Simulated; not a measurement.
C2H5S (SMILES [CH2]CS), doublet, at a GFN2-xTB geometry. Base run: the program with CCSD(T)/6-31G.

The program was given this input:
Input:
```yaml
crystal:
  periodic: [false, false, false]
  atoms:
    - {symbol: C, position_ang: [1.61539525, 0.63943463, -0.03512315]}
    - {symbol: C, position_ang: [0.21878868, 0.89346518, 0.00021965]}
    - {symbol: S, position_ang: [-0.81137019, -0.79030408, 0.02102048]}
    - {symbol: H, position_ang: [-1.99136572, -0.17871072, -0.04841009]}
    - {symbol: H, position_ang: [-0.12927624, 1.36835515, 0.91318129]}
    - {symbol: H, position_ang: [-0.17336809, 1.36397293, -0.89715921]}
    - {symbol: H, position_ang: [2.16151512, 0.45934979, 0.87196639]}
    - {symbol: H, position_ang: [2.10931445, 0.43449933, -0.96648507]}
basis:
  gaussian:
    orbitals: 6-31G
magnetization: {spin_polarized: true, initial_magnetization: 1}
correlation: {method: ccsd_t}
```

Each row names what was changed in the base input (with any setting that the change needs).

```tsv
change	ΔE vs base (mEh)	MP2 correlation (Eh)	CC correlation without the perturbative part (Eh)	basis functions
base	0.000	-0.21483	-0.25392	41
method = bccd_t	-0.024	-0.21483	-0.25357	41
fitting = cc-pVTZ-JKFIT (mean field), cc-pVTZ-RIFIT (correlation)	0.023	-0.21482	-0.25392	41
reference functional = pbe0	___	-	___	41
electrons = outside_noble_gas	0.000	-0.21483	-0.25392	41
accuracy = high	-0.009	-0.21483	-0.25392	41
diis_vectors = 4	0.000	-0.21483	-0.25392	41
diis_vectors = 2	0.000	-0.21483	-0.25392	41
electrons = all	___	___	___	41
lower_state_search = off	0.000	-0.21483	-0.25392	41
```

### Question
Complete the blanks.

### Answer

- reference functional = pbe0, ΔE vs base (mEh): 1.922
- reference functional = pbe0, CC correlation without the perturbative part (Eh): -0.26088
- electrons = all, ΔE vs base (mEh): -5.397
- electrons = all, MP2 correlation (Eh): -0.22061
- electrons = all, CC correlation without the perturbative part (Eh): -0.25916
